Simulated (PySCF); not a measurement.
Stepwise substitution at one centre (In F-N(CH3)2). Gas-phase values, no solvent. One relaxed conformer stands for each flexible species; it need not be the lowest. Strings in code marks are SMILES.

Level of theory: PBE-D3(BJ)/def2-TZVP // CAM-B3LYP-D3(BJ)/def2-SVP (PySCF). Excitations are Tamm–Dancoff values on a coarser integration grid. The basis has no diffuse functions, so Rydberg states are missing or too high.

```
species                                                       S1–T1 gap (TDA) (eV)  S1 excitation (TDA) (eV)  LUMO (eV)
------------------------------------------------------------  --------------------  ------------------------  ---------
0 of 3 F replaced by N(CH3)2 (`[F][In]([F])[F]`)                              0.50                      5.01      -4.44
1 of 3 F replaced by N(CH3)2                                                     …                      2.55      -3.18
2 of 3 F replaced by N(CH3)2                                                     …                      2.71          …
3 of 3 F replaced by N(CH3)2 (`C[N](C)[In]([N](C)C)[N](C)C`)                  0.29                      2.96      -1.56
```

Q: Some entries are withheld; supply them.

A: 
- 1 of 3 F replaced by N(CH3)2, S1–T1 gap (TDA) (eV): 0.41
- 2 of 3 F replaced by N(CH3)2, S1–T1 gap (TDA) (eV): 0.34
- 2 of 3 F replaced by N(CH3)2, LUMO (eV): -2.18
